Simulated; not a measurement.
Results of a calculation; reference values are marked as such.
Fr69+, configuration [Ar]. Level of theory: scalar-relativistic Kohn-Sham, BLYP, spin-polarised, spherical densities, finite nucleus; Fermi nuclear charge, rms radius 5.6951 fm (a radial shooting solver on a logarithmic mesh with Libxc functionals).

Unscreened Slater integrals over Kohn-Sham orbitals (eV). They are taken over the spin-up orbitals.

\begin{tabular}{lr}
integral & value \\ \hline
F0(3p,3p) & 161.55 \\
F2(3p,3p) & 80.411 \\
F0(3p,3s) & 161.34 \\
G1(3p,3s) & 104.83 \\
F0(3p,2p) & 214.06 \\
F2(3p,2p) & 55.423 \\
G0(3p,2p) & 22.410 \\
G2(3p,2p) & 24.802 \\
F0(3p,2s) & 209.46 \\
G1(3p,2s) & 17.750 \\
F0(3s,3s) & 161.53 \\
F0(3s,2p) & 210.89 \\
G1(3s,2p) & 22.374 \\
F0(3s,2s) & 208.05 \\
G0(3s,2s) & 18.207 \\
F0(2p,2p) & 438.13 \\
F2(2p,2p) & 206.31 \\
F0(2p,2s) & 414.00 \\
G1(2p,2s) & 239.91 \\
F0(2s,2s) & 399.38 \\
\end{tabular}

Cost: the calculation behind this took 0.12 s (wall time) on one thread (processor not recorded).
